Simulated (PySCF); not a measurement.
C3H5GeNO, SMILES C=[CH][Ge@@H]1[N]=C[O]1.

The structure is a stationary point at PBE0-D3(BJ)/def2-SVP. The structure was generated by enumeration; whether it is a known compound was not checked. The values are those of a single conformer.

Computed with PySCF 2.14.0 with TDDFT-ωB97X/def2-SVPD.

Vertical excitations. Isolated molecule, no solvent.

Computed UV-visible absorptions:
| state | energy (eV) | λ (nm) | f | main pairs |
|---|---|---|---|---|
| S1 | 5.71 | 217 | 0.026 | HOMO→LUMO 52 %, HOMO→LUMO+3 19 %, HOMO→LUMO+2 17 % |
| S2 | 5.82 | 213 | 0.014 | HOMO−1→LUMO 59 %, HOMO→LUMO 10 % |
| S3 | 5.93 | 209 | 0.022 | HOMO−1→LUMO 28 %, HOMO→LUMO 24 %, HOMO→LUMO+3 17 %, HOMO→LUMO+1 12 % |
| S4 | 6.61 | 188 | 0.009 | HOMO−3→LUMO 62 % |
| S5 | 6.77 | 183 | 0.054 | HOMO−2→LUMO 30 %, HOMO−1→LUMO+2 21 %, HOMO−1→LUMO+3 19 %, HOMO−3→LUMO 8 % |
| S6 | 7.14 | 174 | 0.208 | HOMO−2→LUMO 59 %, HOMO−1→LUMO+2 13 %, HOMO−1→LUMO+3 9 % |
| S7 | 7.36 | 168 | 0.025 | HOMO→LUMO+1 43 %, HOMO−3→LUMO 10 %, HOMO−1→LUMO+1 9 % |
| S8 | 7.44 | 167 | 0.028 | HOMO−1→LUMO+1 53 %, HOMO→LUMO+1 16 % |
| S9 | 7.85 | 158 | 0.033 | HOMO−4→LUMO 58 % |
| S10 | 7.90 | 157 | 0.020 | HOMO−1→LUMO+4 21 %, HOMO→LUMO+4 16 %, HOMO−1→LUMO+1 8 % |
| T1 | 4.27 | 290 | 0 | HOMO−2→LUMO 56 %, HOMO→LUMO 15 %, HOMO−2→LUMO+1 15 % |
| T2 | 4.92 | 252 | 0 | HOMO−1→LUMO+3 42 %, HOMO−1→LUMO+2 28 %, HOMO−1→LUMO+5 7 % |
| T3 | 5.32 | 233 | 0 | HOMO→LUMO+3 32 %, HOMO→LUMO+2 24 %, HOMO→LUMO 18 %, HOMO→LUMO+5 8 % |
| T4 | 5.51 | 225 | 0 | HOMO→LUMO 50 %, HOMO→LUMO+1 15 %, HOMO→LUMO+3 9 % |
Triplets are in the Tamm–Dancoff approximation, which puts them higher than full response would, so one can lie above its singlet here.
